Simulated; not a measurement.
All-electron atom: Fl in [Rn] 5f14 6d10 7s2 7p2 (a chosen configuration; the ground configuration is not known). Method: Dirac Kohn-Sham, BLYP, spin-unpolarised, spherical densities, finite nucleus; open shells are shared between the two j in proportion to 2j + 1; Fermi nuclear charge, rms radius 6.1 fm (estimated from 0.836 A^(1/3) + 0.57 fm); computed with a radial shooting solver on a logarithmic mesh with Libxc functionals.

Radial electron density D(r) = 4 pi r^2 rho(r):

| r (bohr) | D(r) (e/bohr) |
|---|---|
| 0.001178 | 96.93 |
| 0.001393 | 112.0 |
| 0.001635 | 127.4 |
| 0.001934 | 144.1 |
| 0.002269 | 160.1 |
| 0.002685 | 176.2 |
| 0.00315 | 190.0 |
| 0.003727 | 201.8 |
| 0.004373 | 209.4 |
| 0.005173 | 212.6 |
| 0.006071 | 210.9 |
| 0.007182 | 204.2 |
| 0.008428 | 194.7 |
| 0.00997 | 184.2 |
| 0.0117 | 176.8 |
| 0.01384 | 175.5 |
| 0.01637 | 183.1 |
| 0.01921 | 197.6 |
| 0.02273 | 215.9 |
| 0.02667 | 229.0 |
| 0.03155 | 231.0 |
| 0.03702 | 220.2 |
| 0.0438 | 202.7 |
| 0.05139 | 193.1 |
| 0.0608 | 200.8 |
| 0.07135 | 221.3 |
| 0.0844 | 236.7 |
| 0.09904 | 227.4 |
| 0.1172 | 195.5 |
| 0.1375 | 169.4 |
| 0.1626 | 169.2 |
| 0.1909 | 183.9 |
| 0.2258 | 180.4 |
| 0.2649 | 145.8 |
| 0.3134 | 101.2 |
| 0.3678 | 79.45 |
| 0.4351 | 78.31 |
| 0.5147 | 77.46 |
| 0.604 | 66.04 |
| 0.7145 | 48.97 |
| 0.8384 | 35.67 |
| 0.9918 | 26.43 |
| 1.164 | 20.20 |
| 1.377 | 14.83 |
| 1.616 | 10.51 |
| 1.911 | 6.878 |
| 2.243 | 4.298 |
| 2.653 | 2.457 |
| 3.114 | 1.384 |
| 3.683 | 0.7512 |
| 4.322 | 0.4250 |
| 5.113 | 0.2311 |
| 6 | 0.1212 |
| 7.098 | 0.05406 |
| 8.329 | 0.02119 |
| 9.853 | 0.006402 |
| 11.56 | 0.001613 |
| 13.68 | 0.0002831 |

D(r) has 5 maxima, at r = 0.00530, 0.0298, 0.0864, 0.205, 0.471 bohr, and minima at 0.0131, 0.0522, 0.149, 0.402 bohr, inside which lie 2.29, 10.47, 30.24, 63.75 electrons.

Cost: the calculation behind this took 0.31 s of wall time on one thread (processor not recorded).
